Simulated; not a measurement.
The numbers below are computed, except where a source is named.
Valence configurations of the uranium ion U+ (all share [Rn]). Code: a radial shooting solver on a logarithmic mesh with Libxc functionals. Model: Dirac Kohn-Sham, PBE, spin-unpolarised, spherical densities, finite nucleus; open shells fill j = l - 1/2 first; Fermi nuclear charge, rms radius 5.8571 fm. Energies are relative to 5f3 7s2; eigenvalues in eV.

\begin{tabular}{lrrrrr}
valence & E (eV) & e(5f5/2) & e(6d3/2) & e(7p1/2) & e(7s1/2) \\ \hline
5f3 7s2 & 0.000 & -10.836 & - & - & -9.883 \\
5f4 7s1 & 0.582 & -6.686 & - & - & -8.660 \\
5f3 6d1 7s1 & 0.967 & -9.412 & -8.109 & - & -9.204 \\
5f2.5 6d0.5 7s2 & 1.155 & -12.431 & -9.586 & - & -10.156 \\
5f3 6d2 & 2.184 & -8.105 & -7.235 & - & - \\
5f2.5 7s2 7p0.5 & 2.700 & -13.674 & - & -7.170 & -10.768 \\
5f2 6d1 7s2 & 2.856 & -14.093 & -10.127 & - & -10.414 \\
5f3 7s1 7p1 & 3.400 & -11.758 & - & -6.989 & -10.414 \\
5f2 7s2 7p1 & 6.531 & -16.638 & - & -7.795 & -11.621 \\
5f3 7p2 & 6.847 & -12.648 & - & -7.434 & - \\
\end{tabular}

NIST lists [Rn] 5f3 7s2 as the ground configuration; this level of theory agrees among the configurations tried. The energies are those of spherical spin-averaged densities, not of single terms.

Cost: 10 timed runs behind this took 0.21 to 0.23 s of wall time each (median 0.22 s), on one thread (processor not recorded).
